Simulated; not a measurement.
`F[CH]([SiH3])[Al]([F])[Cl]` + `BSC=C` → `[F][AlH][CH](F)[SiH3]` + `BSC(=C)Cl`  (redistribution)

Computed with an electronic-structure code on PBE0-D4/def2-TZVP structures; ΔE is electronic, products minus reactants. CCSD(T)/CBS adds triple-zeta CCSD(T) − MP2 to the extrapolated MP2 energy (def2 sets, frozen cores). One conformer a species, not always the lowest.

`F[CH]([SiH3])[Al]([F])[Cl]`:

Cartesian coordinates in Å:
```
F 1.474 -1.011 -0.783
C 0.752 -0.150 0.063
Si -0.744 -1.070 0.773
Al 0.303 1.505 -0.889
F -0.349 2.734 -0.016
Cl 0.578 1.749 -2.930
H 1.403 0.111 0.910
H -0.319 -2.318 1.455
H -1.696 -1.401 -0.319
H -1.402 -0.149 1.736
```

`BSC=C`:

Z-matrix (Å, degrees):
```
B
S 1 1.756
H 1 1.193 2 120.8
H 1 1.191 2 116.0 3 180.0
C 2 1.756 1 104.8 3 0.0
C 5 1.325 2 122.4 1 -179.7
H 5 1.085 2 115.3 1 0.4
H 6 1.084 5 122.0 2 0.0
H 6 1.083 5 120.5 2 -180.0
```

`[F][AlH][CH](F)[SiH3]`:

Z-matrix (Å, degrees):
```
C
Al 1 1.970
Si 1 1.890 2 115.1
F 1 1.415 2 107.8 3 122.4
H 1 1.100 2 109.6 3 -120.8
F 2 1.651 1 116.1 3 62.1
H 2 1.572 1 124.8 3 -117.0
H 3 1.487 1 107.2 2 -64.2
H 3 1.488 1 110.0 2 54.3
H 3 1.485 1 111.2 2 175.1
```

`BSC(=C)Cl`:

```xyz
9

B     0.643    1.870   -0.834
S     0.577    0.814    0.565
C    -0.275   -0.680    0.153
C    -0.442   -1.605    1.089
Cl   -0.868   -0.916   -1.441
H     1.208    2.896   -0.611
H     0.174    1.590   -1.887
H    -0.061   -1.438    2.089
H    -0.956   -2.532    0.876
```

```
                     species  MP2/def2-QZVPP energy (Eh)
`F[CH]([SiH3])[Al]([F])[Cl]`                 -1230.88525
                     `BSC=C`                  -501.56000
     `[F][AlH][CH](F)[SiH3]`                  -771.65839
                 `BSC(=C)Cl`                  -960.69809
```

**Question.** Work out ΔE.

**Answer.** ΔE = (-771.65839) + (-960.69809) − (-1230.88525) − (-501.56000) = 0.08877 Eh = +233.1 kJ/mol. CCSD(T)/CBS gives +233.4 kJ/mol.

Largest T1 diagnostic among the species: 0.014.

In def2-TZVPP, CCSD(T) changes the Hartree–Fock value by −22.0 kJ/mol (the triples alone add −4.8 kJ/mol) and MP2 changes it by −22.1 kJ/mol. From PBE to PBE0 (25 % exact exchange), in def2-TZVPP and without D4, ΔE moves by +9.9 kJ/mol.

Wall-clock times of runs on species here (9 to 10 atoms): PBE0-D4/def2-TZVPP single point (4 runs), 2.6 to 3.6 s each; MP2/def2-QZVPP single point (4 runs), 18 to 22 s each; PBE0-D4/def2-TZVP relaxation (4 runs), 20 to 58 s each; CCSD(T)/def2-TZVPP single point (4 runs), 49 s to 3.7 min each; PBE0-D4/def2-TZVP vibrational analysis (3 runs), 94 s to 2.6 min each. They ran on 2 to 4 threads of various AMD EPYC, Arm Neoverse and Intel Xeon processors (where recorded). Some hosts were shared, and the program was a development build.
